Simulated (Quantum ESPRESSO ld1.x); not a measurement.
Species: Fr73+. Configuration: [Ne] 3s2 3p2.

Method: non-relativistic Kohn-Sham, LDA (Slater exchange, VWN5 correlation), spin-unpolarised, spherical densities, point nucleus; relativity is left out, which matters for an element this heavy; computed with ld1.x of Quantum ESPRESSO 7.5.

Energy parts (hartree):
| part | energy |
|---|---|
| total | -15730.0990 |
| kinetic | 15728.5654 |
| electron-nucleus | -32517.7138 |
| Hartree | 1215.9342 |
| exchange-correlation | -156.8849 |

Orbitals (lengths in bohr, moments of r in powers of bohr; <r^-3> diverges for s and p1/2; r(max) is where P^2 peaks):
orbital  occ.  eigenvalue (hartree)  <r^-3>  r(max)
1s          2            -3522.1122       -   0.012
2s          2             -788.7371       -   0.062
2p          6             -772.5454   24180   0.048
3s          2             -330.2873       -   0.161
3p          2             -324.2013    6528   0.150
3d          0             -315.0235    1203   0.115
4s          0             -180.1459       -   0.310

The highest occupied level is 3p at -8822.0 eV. Virial ratio -V/T = 2.00010. For comparison, the ionisation energy in NIST's Atomic Spectra Database is 9890 eV (theoretical). In exact Kohn-Sham theory the highest level is minus the ionisation energy, but local and semilocal functionals leave it too shallow, through self-interaction and a potential that decays too fast; potentials with the right tail come closer. Summed over all electrons, <r^2> = 0.1610 bohr^2, which gives a Langevin (diamagnetic) susceptibility term of -0.128 x 10^-6 cm^3/mol. The density falls to 0.001 e/bohr^3 at r = 0.49 bohr.

Beside tabulated values, note that spin-unpolarised runs miss the spin-polarisation part of the exchange energy of open shells.

The run behind this took 0.98 s (wall time) on one thread (processor not recorded).
